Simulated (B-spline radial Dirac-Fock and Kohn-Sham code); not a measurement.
**Magnetic form factor of the 4d shell of Ac⁴⁵⁺**

System: actinium as Ac⁴⁵⁺, 1s2 2s2 2p6 3s2 3p6 3d10 4s2 4p6 4d8.

Calculated with a radial B-spline solver, using Dirac-Fock orbitals of the configuration average with a finite nucleus. ⟨j_K⟩ is the integral of the 4d radial density with the spherical Bessel function j_K(4πsr), s = sin θ/λ.

```tsv
s (Å⁻¹)	⟨j0⟩	⟨j2⟩	⟨j4⟩
0	1.0000	0.0000	0.0000
0.05	0.9977	0.0009	0.0000
0.1	0.9908	0.0037	0.0000
0.15	0.9794	0.0082	0.0000
0.2	0.9636	0.0145	0.0001
0.25	0.9437	0.0223	0.0002
0.3	0.9198	0.0316	0.0004
0.35	0.8922	0.0422	0.0007
0.4	0.8613	0.0539	0.0011
0.45	0.8274	0.0666	0.0018
0.5	0.7909	0.0800	0.0026
0.6	0.7117	0.1081	0.0052
0.7	0.6269	0.1365	0.0090
0.8	0.5398	0.1635	0.0144
0.9	0.4536	0.1876	0.0212
1	0.3711	0.2077	0.0296
1.1	0.2944	0.2227	0.0393
1.2	0.2254	0.2322	0.0501
1.4	0.1146	0.2343	0.0732
1.6	0.0417	0.2163	0.0956
```

Radial moments of the shell: ⟨r²⟩ = 0.1254, ⟨r⁴⟩ = 0.02305, ⟨r⁶⟩ = 0.005583 in powers of bohr.
